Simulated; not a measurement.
All-electron atom: V I in [Ar] 3d5 (not the ground configuration).

Calculated with a radial shooting solver on a logarithmic mesh with Libxc functionals: non-relativistic Kohn-Sham, TASK exchange with Perdew-Wang LDA correlation, spin-polarised, spherical densities, point nucleus; open shells are filled with parallel spins first; meta-GGA in the generalised Kohn-Sham scheme.

Energy parts (hartree):
part                       energy
total                  -943.41770
kinetic                 942.12682
electron-nucleus      -2242.69209
Hartree                 402.25637
exchange-correlation    -45.10880

Orbitals (lengths in bohr, moments of r in powers of bohr):
orbital  occ.  eigenvalue (hartree)     <r^2>
1s down     1             -196.2434  0.006058
1s up       1             -196.2403  0.006058
2s up       1             -21.90810    0.1147
2s down     1             -21.83538    0.1140
2p up       3             -18.41368   0.09347
2p down     3             -18.36256   0.09274
3s up       1              -2.44202     1.100
3s down     1              -2.25589     1.099
3p up       3              -1.48200     1.303
3p down     3              -1.29273     1.285
3d up       5              -0.03176     5.110

The highest occupied level is 3d up at -0.864 eV. Summed over all electrons, <r^2> = 36.31 bohr^2, which gives a Langevin (diamagnetic) susceptibility term of -28.8 x 10^-6 cm^3/mol. Virial ratio -V/T = 2.00137. Spin moment in Bohr magnetons: 5.

Empty levels of this run are not shown, since the potential may be unsettled where no density lies.

Cost: the calculation behind this took 0.32 s of wall time on one thread (processor not recorded).
